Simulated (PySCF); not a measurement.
Species: C6H10FN3.
Numbering: `[CH3:1][C:2]([CH3:3])([CH3:4])[n:5]1[cH:6][c:7]([F:8])[n:9][n:10]1`

Structure used (GFN2-xTB), in Å, numbered top down from 1:
```xyz
20
C6H10FN3 angstrom
C     -1.256   -1.237    0.626
C     -0.649    0.025    0.010
C     -0.884    1.232    0.912
C     -1.230    0.271   -1.384
N      0.780   -0.215   -0.151
C      1.842    0.446    0.357
C      2.916   -0.256   -0.154
F      4.206   -0.013    0.044
N      2.472   -1.262   -0.913
N      1.191   -1.225   -0.902
H     -1.031   -2.095   -0.001
H     -2.334   -1.130    0.712
H     -0.844   -1.413    1.618
H     -0.448    2.132    0.484
H     -0.466    1.068    1.903
H     -1.954    1.393    1.019
H     -2.306    0.398   -1.324
H     -0.797    1.167   -1.824
H     -1.006   -0.575   -2.028
H      1.793    1.299    0.995
```

NICS = −σ at a ghost point: NICS(0) at the centroid of the ring atoms, NICS(1) 1 Å to either side along the normal of their mean plane, zz for the tensor component along that normal. Level: GIAO PBE0/pcSseg-1 (PySCF, non-relativistic, gas phase) on the GFN2-xTB geometry, one conformer.

Ring bond lengths (Å), with Mayer bond orders in brackets: N5–C6 1.350 (1.14), C6–C7 1.381 (1.40), C7–N9 1.336 (1.41), N9–N10 1.282 (1.41), N10–N5 1.324 (1.20).

**Question.** What do the NICS probes read (ppm)?

**Answer.** 
```json
{"ring": "N5–C6–C7–N9–N10", "type": "5-membered ring with 3 N; formal bonds all aromatic", "NICS(0)": "-14.1", "NICS(1), two faces": "-12.5 / -12.5", "NICS(1)zz, two faces": "-30.2 / -30.2", "rms pucker (Å)": "0.00", "centre to ring atoms, mean (Å)": "1.13"}
```

**Question.** What do they say, and how far can they be read as aromaticity?

**Answer.** 
- N5–C6–C7–N9–N10: mean NICS(1)zz -30.2 ppm, shielded, aromatic by this magnetic criterion (flat ring, no four-coordinate atom).

**Question.** What does the geometric index give? Use HOMA with the parameters of Krygowski (1993).

**Answer.** 
- N5–C6–C7–N9–N10: HOMA 0.97; the largest term is that of N9–N10, α(R − Ropt)² = 0.10. The geometric and the magnetic index point the same way.

**Question.** Give the inner angles of the rings and the Hirshfeld charges of the ring atoms.

**Answer.** 
- N5–C6–C7–N9–N10: N5 110.1° (+0.055 e), C6 102.9° (-0.046 e), C7 109.5° (+0.087 e), N9 107.8° (-0.159 e), N10 109.7° (-0.055 e); sum 540.0° against 540° for a flat convex ring.

**Question.** How shielded are the nuclei of the rings and their hydrogens (means over atoms taken as equivalent)?

**Answer.** 
| atoms | environment | σ isotropic (ppm) |
| --- | --- | --- |
| N5 | pyrrole-type nitrogen | -18.4 |
| C6 | aromatic CH next to a ring nitrogen | 78.6 |
| C7 | aromatic C–F carbon | 15.8 |
| N9 | pyridine-type nitrogen | -93.6 |
| N10 | pyridine-type nitrogen | -116.8 |
| H20 | aromatic hydrogen | 24.67 |

The PBE0/pcSseg-1 NMR shielding run behind this (20 atoms in its input) took 2.4 min of wall time on one thread (processor not recorded).
